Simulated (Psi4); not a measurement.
Intended: AlCl (SMILES [Al][Cl]), singlet, geometry from GFN2-xTB (such geometries of metal compounds can be far from the true shape), Psi4 with HF/def2-TZVP.

Here is a job for Psi4.
```
memory 2 GB

molecule {
0 1
Al   -0.00000000   -0.00000000   -1.15413952
Cl    0.00000000    0.00000000    0.88257728
units bohr
}

set {
  basis def2-tzvp
}

energy('scf')
print_variables()
```

The log (banner, timings and long lists left out):

```
   => Loading Basis Set <=

    Name: DEF2-TZVP
    Role: ORBITAL
    Keyword: BASIS

         ---------------------------------------------------------
                                   SCF
               by Justin Turney, Rob Parrish, Andy Simmonett
                          and Daniel G. A. Smith
                              RHF Reference
         ---------------------------------------------------------

  ==> Geometry <==

    Molecular point group: c2v
    Full point group: C_inf_v

    Geometry (in Bohr), charge = 0, multiplicity = 1:

       Center              X                  Y                   Z               Mass
    ------------   -----------------  -----------------  -----------------  -----------------
         AL           0.000000000000     0.000000000000    -1.149656173928    26.981538530000
         CL           0.000000000000     0.000000000000     0.887060626072    34.968852682000

  Running in c2v symmetry.

  Rotational constants: A = ************  B =      0.95286  C =      0.95286 [cm^-1]
  Rotational constants: A = ************  B =  28566.01119  C =  28566.01119 [MHz]
  Nuclear repulsion =  108.507967332522625

  Charge       = 0
  Multiplicity = 1
  Electrons    = 30
  Nalpha       = 15
  Nbeta        = 15

  ==> Algorithm <==

  SCF Algorithm Type is DF.
  DIIS enabled.
  MOM disabled.
  Fractional occupation disabled.
  Guess Type is SAD.
  Energy threshold   = 1.00e-06
  Density threshold  = 1.00e-06
  Integral threshold = 1.00e-12

  ==> Primary Basis <==

  Basis Set: DEF2-TZVP
    Blend: DEF2-TZVP
    Number of shells: 26
    Number of basis functions: 74
    Number of Cartesian functions: 84
    Spherical Harmonics?: true
    Max angular momentum: 3

   => Loading Basis Set <=

    Name: (DEF2-TZVP AUX)
    Role: JKFIT
    Keyword: DF_BASIS_SCF

  ==> Integral Setup <==

  SCF_SUBTYPE=INCORE selected. In-core MEM_DF algorithm will be used.
  Using in-core AOs.

  ==> MemDFJK: Density-Fitted J/K Matrices <==

    J tasked:                   Yes
    K tasked:                   Yes
    wK tasked:                   No
    Algorithm:                 Core
    Schwarz Cutoff:           1E-12
    Mask sparsity (%):       0.0365
    Fitting Condition:        1E-10

   => Auxiliary Basis Set <=

  Basis Set: (DEF2-TZVP AUX)
    Blend: DEF2-UNIVERSAL-JKFIT
    Number of shells: 76
    Number of basis functions: 256
    Number of Cartesian functions: 310
    Spherical Harmonics?: true
    Max angular momentum: 4

[...]

   @DF-RHF iter SAD:  -702.41625379046604   -7.02416e+02   0.00000e+00
   @DF-RHF iter   1:  -699.51543106874954    2.90082e+00   8.55945e-03 DIIS/ADIIS
   @DF-RHF iter   2:  -699.54761286930534   -3.21818e-02   2.88075e-03 DIIS/ADIIS
   @DF-RHF iter   3:  -699.55173075499488   -4.11789e-03   6.03966e-04 DIIS/ADIIS
   @DF-RHF iter   4:  -699.55244851559473   -7.17761e-04   1.45982e-04 DIIS/ADIIS
   @DF-RHF iter   5:  -699.55247831754002   -2.98019e-05   3.80066e-05 DIIS
   @DF-RHF iter   6:  -699.55248001285338   -1.69531e-06   6.66029e-06 DIIS
   @DF-RHF iter   7:  -699.55248010135540   -8.85020e-08   1.14363e-06 DIIS
   @DF-RHF iter   8:  -699.55248010579612   -4.44072e-09   2.30643e-07 DIIS
  Energy and wave function converged.

  ==> Post-Iterations <==

    Orbital Energies [Eh]
    ---------------------

    Doubly Occupied:

[...]
    Virtual:

[...]
    Final Occupation by Irrep:
             A1    A2    B1    B2
    DOCC [     9,    0,    3,    3 ]
    NA   [     9,    0,    3,    3 ]
    NB   [     9,    0,    3,    3 ]

  @DF-RHF Final Energy:  -699.55248010579612

   => Energetics <=

    Nuclear Repulsion Energy =            108.5079673325226253
    One-Electron Energy =               -1180.4716576929581606
    Two-Electron Energy =                 372.4112102546392862
    Total Energy =                       -699.5524801057962350

Computation Completed

Properties will be evaluated at   0.000000,   0.000000,   0.000000 [a0]

Properties computed using the SCF density matrix

 Multipole Moments:

 ------------------------------------------------------------------------------------
     Multipole            Electronic (a.u.)      Nuclear  (a.u.)        Total (a.u.)
 ------------------------------------------------------------------------------------

 L = 1.  Multiply by 2.5417464519 to convert [e a0] to [Debye]
 Dipole X            :          0.0000000            0.0000000            0.0000000
 Dipole Y            :          0.0000000            0.0000000            0.0000000
 Dipole Z            :          1.1272123            0.1345004            1.2617127
 Magnitude           :                                                    1.2617127

 ------------------------------------------------------------------------------------

  Variable Map:
  ----------------------------------------------------------------------------
[...]
  Array Variable Map:
  ----------------------------------------------------------------------------
[...]
[...]
```

### Question
What went wrong, and how is it mended?

### Answer
Units bohr was typed over coordinates in ångström. The run ends without an error, but with the wrong result: -699.55248 Eh against -701.49499 Eh for the correct input (1218.9 kcal/mol). Signs: nuclear repulsion 108.51 Eh in place of 57.42 Eh. Mend: drop the line.
```diff
-units bohr
 }
```
